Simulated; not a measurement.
Species: Pm XVI. Configuration: [Kr] 4d9.75 5d0.25 (fractional occupations, a model configuration). Calculated with a radial shooting solver on a logarithmic mesh with Libxc functionals: Dirac Kohn-Sham, PBE, spin-unpolarised, spherical densities, finite nucleus; open shells fill j = l - 1/2 first; Fermi nuclear charge, rms radius 4.962 fm.

Normalised radial functions P(r) = r R(r) (large component), r in bohr:

r          3d5/2
0.001417  0.0000
0.002131  0.0001
0.003179  0.0003
0.004781  0.0009
0.00719   0.0029
0.01081   0.0091
0.01626   0.0276
0.02426   0.0775
0.03648   0.2066
0.05485   0.4951
0.08249   1.0189
0.124     1.6946
0.1851    2.1003
0.2783    1.7567
0.4185    0.8465
0.6293    0.1903
0.9464    0.0145
1.423     0.0002
2.123     0.0000
3.193     0.0000

3d5/2: eigenvalue -1321.6 eV, 0 radial nodes, <r> = 0.238 bohr, 90 % of the charge inside 0.370 bohr.

Timing: the calculation behind this took 0.1 s (wall time) on one thread (processor not recorded).
